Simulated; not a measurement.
`O[SiH](O)C[SiH](O)Cl` + `O[SiH](O)O` → `O[SiH](O)O[SiH](O)Cl` + `C[SiH](O)O`  (ligand exchange at the Si–C bond)

Gas-phase electronic energies from the program, PBE0-D4/def2-TZVP geometries. CCSD(T)/CBS is the MP2 limit (def2-TZVPP, def2-QZVPP) plus CCSD(T) − MP2 in def2-TZVPP, frozen cores. DFT in def2-TZVPP. One conformer a species, not always the lowest.

`O[SiH](O)C[SiH](O)Cl`:

```xyz
14

O     1.461   -1.651    0.694
Si    0.131   -0.809    1.132
O     0.497    0.732    1.638
C    -1.033   -0.524   -0.289
Si   -0.420    0.759   -1.483
O    -0.176    2.183   -0.735
Cl    1.366    0.024   -2.270
H     1.868   -1.398   -0.141
H    -0.450   -1.576    2.256
H     1.092    0.822    2.384
H    -1.203   -1.472   -0.808
H    -1.997   -0.177    0.101
H    -1.293    1.004   -2.646
H     0.158    2.084    0.168
```

`O[SiH](O)O`:

Z-matrix (Å, degrees):
```
Si
O 1 1.641
O 1 1.633 2 105.0
O 1 1.630 2 114.4 3 -119.5
H 1 1.476 2 110.6 3 122.9
H 2 0.958 1 117.9 3 -173.6
H 3 0.958 1 116.6 2 25.4
H 4 0.959 1 117.6 2 72.3
```

`O[SiH](O)O[SiH](O)Cl`:

Z-matrix (Å, degrees):
```
Si
O 1 1.632
O 1 1.642 2 109.2
O 1 1.623 2 108.7 3 121.7
H 1 1.471 2 113.8 3 -119.9
H 2 0.961 1 117.4 3 30.9
Si 3 1.611 1 148.8 2 -14.9
H 4 0.959 1 118.2 2 -38.1
O 7 1.620 3 112.7 1 -132.6
Cl 7 2.072 3 106.9 1 -11.9
H 7 1.467 3 112.2 1 106.8
H 9 0.959 7 119.7 3 57.2
```

`C[SiH](O)O`:

Z-matrix (Å, degrees):
```
C
Si 1 1.852
H 1 1.093 2 111.0
H 1 1.093 2 110.6 3 119.4
H 1 1.092 2 110.8 3 -120.4
O 2 1.647 1 105.2 3 -58.4
O 2 1.646 1 112.8 3 64.2
H 2 1.484 1 113.0 3 -179.4
H 6 0.958 2 117.2 1 -175.7
H 7 0.958 2 117.6 1 -54.3
```

| level | ΔE (kJ/mol) | difference from CCSD(T)/CBS |
| --- | --- | --- |
| PBE-D4 | -83.1 | 14.2 |
| PBE0-D4 | -88.3 | 9.0 |
| ωB97X-V | -95.8 | 1.5 |
| B2PLYP | -104.2 | -6.9 |
| PBE | -87.6 | 9.7 |
| r2SCAN | -97.0 | 0.3 |
| PBE0 | -92.2 | 5.1 |
| HF/def2-TZVPP | -128.1 | -30.8 |
| MP2/def2-TZVPP | -95.5 | 1.8 |
| CCSD/def2-TZVPP | -101.6 | -4.3 |
| CCSD(T)/def2-TZVPP | -96.8 | 0.5 |
| HF/def2-QZVPP | -130.9 | -33.6 |
| SCS-MP2/def2-QZVPP | -103.6 | -6.3 |
| HF/CBS(def2) | -131.3 | -34.0 |
| MP2/CBS(def2) | -96.0 | 1.3 |
| CCSD/CBS(def2) | -102.1 | -4.8 |
| CCSD(T)/CBS | -97.3 | 0 |

Largest T1 diagnostic among the species: 0.011.

In def2-TZVPP, CCSD(T) changes the Hartree–Fock value by +31.3 kJ/mol (the triples alone add +4.8 kJ/mol) and MP2 changes it by +32.5 kJ/mol. The D4 term adds +7.3 kJ/mol with B3LYP and +3.9 kJ/mol with PBE0; it sums over pairs of atoms, weighted by their polarisabilities, and B3LYP, whose exchange is more repulsive, gets the larger term. From PBE to PBE0 (25 % exact exchange), in def2-TZVPP and without D4, ΔE moves by −4.6 kJ/mol.

B3LYP here is the variant with VWN-RPA as its local correlation; programs differ in this.

CCSD(T)/CBS has its own doubt, a few kJ/mol and more with outer-core shells, so smaller differences from it don't rank the levels.

Wall-clock times of runs on species here (8 to 14 atoms): PBE-D4/def2-TZVPP single point (4 runs), 2 to 11 s each on 2 threads, plus one NVIDIA H100 GPU for 2 of the runs; PBE0-D4/def2-TZVPP single point (4 runs), 1.9 to 9.5 s each on 2 threads, plus one NVIDIA H100 GPU for 2 of the runs; wB97X-V/def2-TZVPP single point (4 runs), 5.5 to 14 s each on 2 threads, plus one NVIDIA H100 GPU for 2 of the runs; CCSD(T)/def2-TZVPP single point (4 runs), 8.5 to 58 s each on 2 threads, plus one NVIDIA H100 GPU for 2 of the runs; PBE0-D4/def2-TZVP relaxation (4 runs), 21 to 84 s each on 2 threads, plus one NVIDIA H100 GPU for 2 of the runs; PBE0-D4/def2-TZVP vibrational analysis (2 runs), 90 s to 1.9 min each on 2 threads. The processor was AMD EPYC 7R13 (where recorded). Some hosts and some GPUs were shared, and the program was a development build.
